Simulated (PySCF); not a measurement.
Electronic absorption of C2H8F2N2Si

C2H8F2N2Si.
SMILES: `N[SiH2]NCC(F)F`

Computed, not measured: TDDFT B3LYP/def2-SVPD, vertical, gas phase, core orbitals frozen in the response in PySCF 2.14.0, density-fitted response routines. One conformer (not necessarily the lowest) at the GFN2-xTB geometry, without solvent, vibrations or thermal averaging. Torsions of this conformer, `[NH2:1][SiH2:2][NH:3][CH2:4][CH:5]([F:6])[F:7]`: N1–Si2–N3–C4 -177°, Si2–N3–C4–C5 -78°, N3–C4–C5–F6 73°, H–N1–Si2–N3 -175°, H–N1–Si2–N3 51°.

```csv
state,E (eV),λ (nm),f,"main configurations (H = HOMO, L = LUMO)"
S1,6.26,198.2,0.0048,H→L+1 (96%)
S2,6.27,197.8,0.016,H→L (98%)
S3,6.38,194.3,0.023,H-1→L (98%)
S4,6.91,179.5,0.011,H-1→L+1 (92%)
S5,7.03,176.3,0.015,"H→L+2 (81%), H→L+3 (10%)"
S6,7.21,171.9,0.035,"H→L+3 (88%), H→L+2 (9%)"
S7,7.35,168.7,0.014,H→L+4 (90%)
S8,7.61,162.9,0.0043,"H-1→L+2 (76%), H-1→L+4 (8%)"
```

Triplets, Tamm–Dancoff:

```tsv
state	E (eV)	λ (nm)	main configurations (H = HOMO, L = LUMO)
T1	6.01	206.4	H→L+1 (78%), H→L (12%)
T2	6.05	204.9	H-1→L (91%)
T3	6.12	202.7	H→L (80%), H→L+1 (14%)
```

The lowest singlet lies at 6.26 eV (198 nm, vacuum ultraviolet) and is very weak; its leading configuration is HOMO→LUMO+1 (96%). The strongest level in the table is S6 at 7.21 eV (172 nm, f = 0.035). Löwdin shares by element: HOMO nitrogen 55% or more, carbon 16%, silicon 10% (atoms not listed hold the other 20%); LUMO silicon 33%, hydrogen 28% or more, nitrogen 15% or more (atoms not listed hold the other 24%). The oscillator strengths of these states sum to 0.124; summed over the whole spectrum of an exact calculation they would give the number of electrons, 66 (Thomas–Reiche–Kuhn). The listed states span 1.35 eV, and the widest gap between neighbours is 0.53 eV (S3 to S4). Of the 8 states listed, 6 reach f = 0.01 and none stays under 0.0005. The window holds the lowest 8 singlets.

Timing: the TDDFT B3LYP/def2-SVPD run behind this (15 atoms in its input) needed 29 s of wall time on one thread of Arm Neoverse V2, with a peak memory of 0.85 GiB. The host was shared, so the time is rough.
